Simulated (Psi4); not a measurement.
CH3BO, charge -1, doublet, geometry from GFN2-xTB (a state made from the parent by changing its charge; the spin is typed, not shown lowest) (a gas-phase anion, which may not be bound at this level), atoms displaced at random by about 0.05 Å a coordinate; PBE0/3-21G run with Psi4.

Input for Psi4:
```
memory 2 GB

molecule {
-1 2
  B    -1.19981755   -0.08734642   -0.45876641
  H    -1.78175842   -0.55188285    0.63830060
  H    -1.63315304    0.92607780   -0.70431803
  H    -1.51086004   -0.92790558   -1.39795533
  O     1.07541451    0.16613856    0.62310756
  C     0.37331687   -0.00073463   -0.24336154
}

set basis 3-21g
set reference uks

optimize('pbe0')
print_variables()
```

What the program printed (banner, timings and long lists left out):

```
gradient() will perform analytic gradient computation.

   => Loading Basis Set <=

    Name: 3-21G
    Role: ORBITAL
    Keyword: BASIS

         ---------------------------------------------------------
                                   SCF
               by Justin Turney, Rob Parrish, Andy Simmonett
                          and Daniel G. A. Smith
                              UKS Reference
         ---------------------------------------------------------

  ==> Geometry <==

    Molecular point group: c1
    Full point group: C1

    Geometry (in Angstrom), charge = -1, multiplicity = 2:

       Center              X                  Y                   Z               Mass
    ------------   -----------------  -----------------  -----------------  -----------------
         B           -1.283274234854    -0.114207033621    -0.471141246389    11.009305360000
         H           -1.865215104854    -0.578743463621     0.625925763611     1.007825032230
         H           -1.716609724854     0.899217186379    -0.716692866389     1.007825032230
         H           -1.594316724854    -0.954766193621    -1.410330166389     1.007825032230
         O            0.991957825146     0.139277946379     0.610732723611    15.994914619570
         C            0.289860185146    -0.027595243621    -0.255736376389    12.000000000000

  Running in c1 symmetry.

  Rotational constants: A =      2.75614  B =      0.30997  C =      0.29773 [cm^-1]
  Rotational constants: A =  82627.06052  B =   9292.64560  C =   8925.78446 [MHz]
  Nuclear repulsion =   56.109447053362949

  Charge       = -1
  Multiplicity = 2
  Electrons    = 23
  Nalpha       = 12
  Nbeta        = 11

  ==> Algorithm <==

  SCF Algorithm Type is DF.
  DIIS enabled.
  MOM disabled.
  Fractional occupation disabled.
  Guess Type is SAD.
  Energy threshold   = 1.00e-08
  Density threshold  = 1.00e-08
  Integral threshold = 1.00e-12

  ==> Primary Basis <==

  Basis Set: 3-21G
    Blend: 3-21G
    Number of shells: 21
    Number of basis functions: 33
    Number of Cartesian functions: 33
    Spherical Harmonics?: false
    Max angular momentum: 1

  ==> DFT Potential <==

   => LibXC <=

    Version 7.1.2
    S. Lehtola, C. Steigemann, M. J. T. Oliveira, and M. A. L. Marques,  SoftwareX 7, 1–5 (2018) (10.1016/j.softx.2017.11.002)

   => Composite Functional: PBE0 <=

    PBE0 Hyb-GGA Exchange-Correlation Functional

    C. Adamo and V. Barone,  J. Chem. Phys. 110, 6158 (1999) (10.1063/1.478522)
[...]
  @DF-UKS Final Energy:  -139.00188958526979
    Total Energy =                       -139.0018895852697938
  @DF-UKS Final Energy:  -139.00191367391105
    Total Energy =                       -139.0019136739110479
  @DF-UKS Final Energy:  -139.00192316778296
    Total Energy =                       -139.0019231677829623
  @DF-UKS Final Energy:  -139.00192722952124
    Total Energy =                       -139.0019272295212431
  @DF-UKS Final Energy:  -139.00192857537911
    Total Energy =                       -139.0019285753791110
  @DF-UKS Final Energy:  -139.00192957932120
    Total Energy =                       -139.0019295793211995
  @DF-UKS Final Energy:  -139.00193015172576
    Total Energy =                       -139.0019301517257588
[...]
	             B(4,1,6)     107.17377       -0.00000       -0.08449     107.08928
	           D(2,1,6,5)      -0.74931       -0.00000        0.52349      -0.22582
	           D(3,1,6,5)     121.93143        0.00000        0.62070     122.55213
	           D(4,1,6,5)    -123.71405        0.00000        0.62684    -123.08721
	-------------------------------------------------------------------------------

	                                 ==> Convergence Check <==

	Measures of convergence in internal coordinates in au.

	Criteria marked as inactive (o), active & met (*), and active & unmet ( ).

	----------------------------------------------------------------------------------------------
	   Step    Total Energy     Delta E     Max Force     RMS Force      Max Disp      RMS Disp
	----------------------------------------------------------------------------------------------
	  Convergence Criteria     1.00e-06 *    3.00e-04 *             o    1.20e-03 *             o
	----------------------------------------------------------------------------------------------
	    12    -139.00193015   -5.72e-07 *    9.13e-05 *    2.95e-05 o    1.09e-02      4.66e-03 o  ~
	----------------------------------------------------------------------------------------------

Next Geometry in Ang
	Fragment 1 (Ang)

	    B  -1.3488729307  -0.1207401930  -0.4348265550
	    H  -1.9022212759  -0.5268651553   0.5922522062
	    H  -1.8438307191   0.9468452147  -0.8022206106
	    H  -1.5015254834  -0.9234034796  -1.3578431368
	    O   1.0827984657   0.0211564174   0.6059250854
	    C   0.2348613006   0.1236511765  -0.2773485688

    Final optimized geometry and variables:
    Molecular point group: c1
    Full point group: C1

    Geometry (in Angstrom), charge = -1, multiplicity = 2:

    B           -1.348657309433    -0.122091274786    -0.435119395761
    H           -1.902520928187    -0.527459687879     0.591990402579
    H           -1.841171188316     0.947359695871    -0.800770059412
    H           -1.504152660928    -0.923082994305    -1.359003561411
    O            1.082414158791     0.025092309682     0.606851782210
    C            0.235297285386     0.120825932029    -0.278010747895

  Variable Map:
  ----------------------------------------------------------------------------
[...]
  Array Variable Map:
  ----------------------------------------------------------------------------
[...]
Optimizer: Optimization complete!
```
